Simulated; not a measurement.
`N=C1O[CH]1[Zn][F]` + H₂ → `N=C1CO1` + `[F][ZnH]`  (hydrogenolysis of a C–Zn bond)

Computed with an electronic-structure code on PBE0-D4/def2-TZVP structures; ΔE is electronic, products minus reactants. CCSD(T)/CBS adds triple-zeta CCSD(T) − MP2 to the extrapolated MP2 energy (def2 sets, frozen cores). This one scheme is used for every species. DFT in def2-TZVPP. B3LYP here is the variant with VWN-RPA as its local correlation; programs differ in this. Scalar relativity is left out up to krypton. Each species was taken in one conformer, which may not be the lowest.

CCSD(T)/CBS gives -35.4 kJ/mol.

Q: Another level gave -42.5 kJ/mol. Which?
A. ωB97M-V/def2-TZVPP
B. B3LYP/def2-TZVPP
C. BHLYP/def2-TZVPP
D. MP2/def2-TZVPP

A: A. ωB97M-V -42.5, BHLYP -53.7, MP2/def2-TZVPP -30.0, B3LYP -46.6 kJ/mol.

Q: What do rigid-rotor, harmonic-oscillator terms from PBE0-D4/def2-TZVP frequencies (298.15 K, 1 bar) make of the CCSD(T)/CBS value? (Estimate.)

A: The calculation gave: ΔZPE = +18.0 kJ/mol, ΔH = -23.2 kJ/mol, ΔS = 22 J/(mol·K), ΔG = -29.8 kJ/mol.

Largest T1 diagnostic among the species: 0.018.

From PBE to PBE0 (25 % exact exchange), in def2-TZVPP and without D4, ΔE moves by −7.0 kJ/mol. Leaving LDA and LC-ωPBE aside and taking each functional with its dispersion term where it has one, the values, not all of them listed here, spread over 20.0 kJ/mol, from B97M-V to revPBE-D4. In def2-TZVPP, CCSD(T) changes the Hartree–Fock value by +28.5 kJ/mol (the triples alone add +6.1 kJ/mol) and MP2 by +35.6 kJ/mol.

CCSD(T)/CBS has its own doubt, a few kJ/mol, so smaller differences from it don't rank the levels.

Wall times of runs on species here (2 to 8 atoms): revPBE-D4/def2-TZVPP single point (4 runs), 0.1 to 2.3 s each; LC-wPBE/def2-TZVPP single point (3 runs), 0.91 to 2.9 s each; wB97M-V/def2-TZVPP single point (4 runs), 0.15 to 13 s each; PBE0-D4/def2-TZVP vibrational analysis (4 runs), 0.15 s to 2.6 min each. They ran on 2 to 4 threads of various AMD EPYC, Arm Neoverse and Intel Xeon processors (where recorded). Some hosts were shared, and the program was a development build.
